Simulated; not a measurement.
Consider the ligand exchange at the Si–C bond: `N=C([SiH3])Cl` + `CC(C)S` → `CC(C)S[SiH3]` + `N=CCl`.

Program: an electronic-structure code. Geometries: PBE0-D4/def2-TZVP. ΔE: electronic, gas phase. CCSD(T)/CBS adds triple-zeta CCSD(T) − MP2 to the extrapolated MP2 energy (def2 sets, frozen cores). This one scheme is used for every species. DFT in def2-TZVPP. B3LYP here is the variant with VWN-RPA as its local correlation; programs differ in this. One conformer a species, not always the lowest.

| level | ΔE (kJ/mol) | difference from CCSD(T)/CBS |
| --- | --- | --- |
| r2SCAN-D4 | -48.2 | 0.5 |
| PBE0-D4 | -52.8 | -4.1 |
| B3LYP-D4 | -46.5 | 2.2 |
| ωB97M-V | -49.1 | -0.4 |
| B2PLYP | -45.6 | 3.1 |
| HF/def2-TZVPP | -49.9 | -1.2 |
| SCS-MP2/def2-TZVPP | -48.2 | 0.5 |
| CCSD(T)/def2-TZVPP | -46.9 | 1.8 |
| HF/def2-QZVPP | -50.0 | -1.3 |
| MP2/CBS(def2) | -52.9 | -4.2 |
| CCSD(T)/CBS | -48.7 | 0 |

Largest T1 diagnostic among the species: 0.013.

From PBE to PBE0 (25 % exact exchange), in def2-TZVPP and without D4, ΔE moves by −5.0 kJ/mol. The D4 term adds −3.3 kJ/mol with B3LYP and −2.1 kJ/mol with PBE0; it sums over pairs of atoms, weighted by their polarisabilities, and B3LYP, whose exchange is more repulsive, gets the larger term.

CCSD(T)/CBS has its own doubt, a few kJ/mol and more with outer-core shells, so smaller differences from it don't rank the levels.

Wall times of runs on species here (5 to 15 atoms): PBE0-D4/def2-TZVPP single point (4 runs), 1.2 to 8.6 s each on 2 to 4 threads, plus one NVIDIA H100 GPU for one of the runs; PBE0-D4/def2-TZVP vibrational analysis (3 runs), 28 s to 4.1 min each on 2 to 4 threads. They ran on various AMD EPYC, Arm Neoverse and Intel Xeon processors (where recorded). Some hosts and some GPUs were shared with other jobs. The program was a development build.
